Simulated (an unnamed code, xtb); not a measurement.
# Relative energy of two structures of C3H7NaO2

Structure a: a singlet given by its coordinates. Structure b: a singlet given by its coordinates. Both are isolated molecules in the gas phase, relaxed with B3LYP-D3(BJ)/def2-SVP.

a (Å):

```
atom    x (Å)    y (Å)    z (Å)
   C   0.0093   0.4382   1.4678
   C  -0.2690  -0.5732   0.3593
   C  -0.7258   0.0258  -0.9787
  Na  -3.0368  -0.3500  -2.1448
   O  -2.0328   0.8553  -0.6564
   O  -1.0252  -0.8335  -1.9087
   H   0.7411   1.1986   1.1433
   H   0.4172  -0.0436   2.3707
   H  -0.9133   0.9643   1.7647
   H   0.6408  -1.1567   0.1362
   H  -1.0386  -1.2996   0.6724
   H  -0.0096   0.8432  -1.2766
   H  -1.8014   1.6794  -0.2078
```

Close contacts (Å): C1–C2 1.53, C2–C3 1.54, C3–Na4 2.62, C3–O5 1.58, C3–O6 1.30, Na4–O5 2.16, Na4–O6 2.08, C1–H7 1.10, C1–H8 1.10, C1–H9 1.10, C2–H10 1.10, C2–H11 1.10, C3–H12 1.13, O5–H13 0.97.

b (Å):

```xyz
13

C     1.6649    0.6387    0.4186
C     0.6426    0.2440   -0.6428
C    -0.1602   -0.9932   -0.2113
Na   -2.7574   -1.1185    0.0873
O    -1.1678   -1.2724   -1.3714
O    -0.8511   -0.8625    0.8891
H     1.1502    0.8058    1.3765
H     2.4062   -0.1637    0.5752
H     2.2137    1.5536    0.1429
H     1.1451    0.0534   -1.6104
H    -0.0779    1.0651   -0.8043
H     0.5113   -1.8959   -0.2517
H    -0.6909   -1.4218   -2.1990
```

Close contacts (Å): C1–C2 1.53, C2–C3 1.54, C3–Na4 2.62, C3–O5 1.56, C3–O6 1.31, Na4–O5 2.16, Na4–O6 2.08, C1–H7 1.10, C1–H8 1.10, C1–H9 1.10, C2–H10 1.11, C2–H11 1.10, C3–H12 1.13, O5–H13 0.97.

Estimate which is lower in electronic energy at CCSD(T)/def2-SVP + ΔMP2/def2-TZVPP, and by roughly how much.

Too close to call at this level: CCSD(T)/def2-SVP + ΔMP2/def2-TZVPP gives E(b) − E(a) = −2.77 kJ/mol.

The same difference at several levels:

```tsv
level	geometry	E(b) − E(a) (kJ/mol)	departure from the last row (kJ/mol)	job, with rough time for the two
B3LYP-D3(BJ)/def2-SVP	B3LYP-D3(BJ)/def2-SVP	−1.87	+0.90	optimisation, 68 s
HF/def2-SVP	B3LYP-D3(BJ)/def2-SVP	−4.74	−1.97	part of the CCSD(T) run
MP2/def2-SVP	B3LYP-D3(BJ)/def2-SVP	−3.61	−0.85	part of the CCSD(T) run
CCSD(T)/def2-SVP	B3LYP-D3(BJ)/def2-SVP	−3.54	−0.77	single point
CCSD(T)/def2-SVP + ΔMP2/def2-TZVPP	B3LYP-D3(BJ)/def2-SVP	−2.77		single point, 53 s
```

The largest departure from CCSD(T)/def2-SVP + ΔMP2/def2-TZVPP is that of HF/def2-SVP, 1.97 kJ/mol. Levels run at GFN2-xTB geometries aren't shown. The last row adds to CCSD(T) the change of the MP2 difference between the two basis sets, here +0.77 kJ/mol.

With harmonic frequencies from B3LYP-D3(BJ)/def2-SVP (ideal gas, rigid rotor, one conformer each, 298.15 K, 1 atm): the zero-point term adds +0.38 kJ/mol; ΔH is −2.43 and ΔG −2.47 kJ/mol.

The correlated steps freeze 6 core orbitals; the last core shell of Na is correlated, in a basis made for valence electrons. Codes used: unnamed code; the last row on 2 threads of Intel(R) Xeon(R) Platinum 8488C (Sapphire Rapids) on a shared host.
